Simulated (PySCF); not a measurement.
**Computed structure and properties of Ac(SH)3**

System: Ac(SH)3 (singlet); start: displaced along the imaginary mode (C3). Method: PySCF 2.14.0, RKS BP86, Ac Stuttgart RSC 1997 with ECP60, S def2-SVP, H def2-SVP; non-relativistic Hamiltonian with scalar-relativistic core potentials where named; density fitting; no spin-orbit coupling.

Input of the relaxation:

```python
mol = gto.M(atom='''
Ac    -0.00000     0.00000    -0.35644
S      2.54573     0.00660     0.77811
H      2.13563    -0.25001     2.07963
S     -1.27858     2.20137     0.77811
H     -0.85130     1.97451     2.07963
S     -1.26715    -2.20797     0.77811
H     -1.28433    -1.72450     2.07963''',
    basis={'Ac': 'Stuttgart RSC 1997', 'S': 'def2-SVP', 'H': 'def2-SVP'},
    ecp={'Ac': 'Stuttgart RSC 1997'},
    charge=0, spin=0)
mf = dft.RKS(mol, xc='B88,P86')
mf.grids.atom_grid = (50, 194)  # f atoms: unpruned, at least (60, 302)
mf = mf.density_fit()  # fitting sets: Ac AutoAux, S def2-universal-JKFIT, H def2-universal-JKFIT
mf.conv_tol = 1e-08; mf.max_cycle = 55
mf.kernel(dm0)  # dm0: converged density of the start geometry
# quasi-Newton relaxation in Cartesian coordinates to a largest gradient under 0.00045 Eh/bohr, steps kept in the point group
```

Run from Python with OMP_NUM_THREADS=4; the lines above give its settings. Where DIIS fails, smearing, a level shift and second-order steps follow.
It took 2.6 min on 4 threads of Arm Neoverse V1, on a shared host, from the converged density of the start.

Course of the relaxation:

```
step  energy above end (eV)  largest force component within the symmetry (eV/Å)
   0                 0.2269                                               0.522
   1                 0.1978                                               0.151
   2                 0.1714                                               0.208
   3                 0.1548                                               0.401
   4                 0.1303                                               0.425
   5                 0.0856                                               0.068
   6                 0.0791                                               0.536
   7                 0.0538                                               0.109
  14                 0.0059                                               0.022
  15                 0.0037                                               0.086
  16                 0.0019                                               0.043
  17                 0.0005                                               0.071
  18                 0.0000                                               0.018
  19                 0.0000                                               0.017
```
(The steps between are left out.)

Relaxed geometry (C3):

```xyz
7

Ac    0.0000    0.0000    0.1435
S     2.5971    0.4041    1.0781
H     2.6694   -0.8524    1.6130
S    -1.6485    2.0471    1.0781
H    -0.5965    2.7380    1.6130
S    -0.9486   -2.4512    1.0781
H    -2.0729   -1.8856    1.6130
```

| contact | Å |
| --- | --- |
| Ac1–S2 (SH) | 2.790 |
| Ac1–S4 (SH) | 2.790 |
| Ac1–S6 (SH) | 2.790 |

On the finer grid (75, 302):

* HOMO: -6.13 eV
* LUMO: -2.85 eV
* Dipole about the centre of mass: 4.58 D
* Set of Mulliken populations of Ac1 outside the core potential: s 4.41, p 12.22, d 11.50, f 0.39
* D3(BJ) dispersion energy (not in the energies): -0.447 eV

```csv
atom,Mulliken (e),Löwdin (e),spin (e)
Ac1,0.48,-0.56,0.00
S2,-0.28,0.14,0.00
H3,0.12,0.04,0.00
S4,-0.28,0.14,0.00
H5,0.12,0.04,0.00
S6,-0.28,0.14,0.00
H7,0.12,0.04,0.00
```

On the grid (50, 194), as all that follows. Harmonic modes: a minimum within the noise of the softest modes; lowest 18 cm⁻¹ (negative: unstable), highest 2580 cm⁻¹, zero-point energy 0.636 eV.

Taking off one SH (charge -1, singlet; the rest: singlet) in vacuum, both parts rigid, costs 8.56 eV; the small basis without counterpoise inflates it. Most of it is the attraction of opposite charges; other ways to part are cheaper, and one spin state was tried for the rest.

Rigid scan of SH along the line from its metal:

| distance to S2 (Å) | energy (eV) |
| --- | --- |
| 2.49 | 0.508 |
| 2.59 | 0.199 |
| 2.69 | 0.044 |
| 2.79 | 0.000 |
| 2.89 | 0.037 |
| 2.99 | 0.129 |
| 3.19 | 0.417 |
| 3.49 | 0.955 |
| 3.89 | 1.669 |
| 4.39 | 2.414 |

One start shape was tried, so this needn't be the lowest isomer.
